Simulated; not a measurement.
Spin states of [BeCl]+ ([Be+][Cl]). Each multiplicity (1, 3) was relaxed separately from this start (or a copy with other small noise):

```xyz
2

Be    -0.4549    -0.5021    -0.4674
Cl     0.4549     0.5021     0.4674
```

Charge 1. Energies are electronic, without zero-point terms. Only these multiplicities were tried. The multiplicity alone is fixed; the spatial state is the one that the search reached.

Problem. Give the order of the spin states from PBE0/def2-TZVP (unrestricted).

Solution. Singlet < triplet. The singlet lies lowest; the triplet follows 75.0 kcal/mol above it.

```csv
state,ΔE (kcal/mol),<S²>,point group,bonding,Hessian
singlet,0.0,0.00,C∞v,same bonds,minimum
triplet,75.0,2.00,C∞v,same bonds,minimum
```

- singlet: Bond lengths (Å): Be1–Cl2 1.725.
- triplet: Bond lengths (Å): Be1–Cl2 2.146.
